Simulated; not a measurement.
Values are calculated unless marked as measured or tabulated.
Cl4+, configuration [Ne] 3s2 4f1 (not the ground configuration). Code: a radial shooting solver on a logarithmic mesh with Libxc functionals. Model: non-relativistic Kohn-Sham, PBEsol, spin-polarised, spherical densities, point nucleus; open shells are filled with parallel spins first.

Radial electron density D(r) = 4 pi r^2 rho(r):

r (bohr),D(r) (e/bohr),spin D(r)
0.003852,0.5281,-0.0000323
0.004976,0.8481,-0.0000518
0.006479,1.366,-0.0000833
0.00837,2.138,-0.000130
0.0109,3.327,-0.000202
0.01408,4.983,-0.000300
0.01833,7.315,-0.000436
0.02387,10.28,-0.000602
0.03083,13.57,-0.000767
0.04015,16.84,-0.000892
0.05186,19.07,-0.000892
0.06753,19.47,-0.000697
0.08724,17.74,-0.000341
0.1136,14.81,-0.0000384
0.1479,13.01,-0.000261
0.1911,14.14,-0.00129
0.2488,17.41,-0.00268
0.3214,19.11,-0.00292
0.4185,16.30,-0.00113
0.5406,10.19,0.000734
0.7039,4.687,0.000380
0.9166,2.505,0.00393
1.184,2.139,0.0311
1.542,1.502,0.105
1.991,0.7282,0.217
2.593,0.4186,0.334
3.35,0.3524,0.346
4.362,0.1947,0.195
5.68,0.04999,0.0500
7.337,0.005333,0.00533
9.553,0.0001484,0.000148

D(r) has 2 maxima, at r = 0.0618, 0.316 bohr, and minima at 0.153 bohr, inside which lie 2.17 electrons.

The run behind this needed 0.13 s on one thread (processor not recorded).
